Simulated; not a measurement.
Reactions of C₄H₂F₈ (`FC(F)C(F)(F)C(F)C(F)(F)F`).

Computed with an electronic-structure code on PBE0-D4/def2-TZVP structures; ΔE is electronic, products minus reactants. CCSD(T)/CBS adds triple-zeta CCSD(T) − MP2 to the extrapolated MP2 energy (def2 sets, frozen cores). This one scheme is used for every species. One conformer a species, not always the lowest.

Problem. Order these by ΔE at CCSD(T)/CBS, lowest first. (Best estimate.)
A. `FC(F)C(F)(F)C(F)C(F)(F)F` + `OC(F)(F)F` → `FC(F)OC(F)(F)F` + `FC(F)C(F)C(F)(F)F`
B. `FC(F)C(F)(F)C(F)C(F)(F)F` + H₂ → `FC(F)[C@H](F)[C@@H](F)C(F)(F)F` + H–F
C. `FC(F)C(F)(F)C(F)C(F)(F)F` + HCl → `FC(Cl)C(F)(F)F` + `FC(F)C(F)F`
D. `FC(F)C(F)(F)C(F)C(F)(F)F` + H–F → `FC(F)C(F)(F)F` + `FCC(F)(F)F`
E. `FC(F)C(F)(F)C(F)C(F)(F)F` + H₂ → `FC(F)C(F)C(F)(F)F` + `FCF`
F. `FC(F)C(F)(F)C(F)C(F)(F)F` + H₂ → `FC(F)C(F)(F)CC(F)(F)F` + H–F

Solution. F (-1.47 eV), B (-1.00 eV), E (-0.59 eV), D (-0.10 eV), A (+0.10 eV), C (+0.19 eV).

Largest T1 diagnostic: 0.012, for `FC(F)C(F)(F)C(F)C(F)(F)F`.

Wall-clock times of runs on species here: PBE0-D4/def2-TZVP vibrational analysis (13 runs), 0.15 s to 3.5 min each. They ran on 2 to 5 threads of various AMD EPYC, Arm Neoverse and Intel Xeon processors (where recorded), plus one NVIDIA H100 GPU for 4 of the runs. Some shared hosts and GPUs; development build.
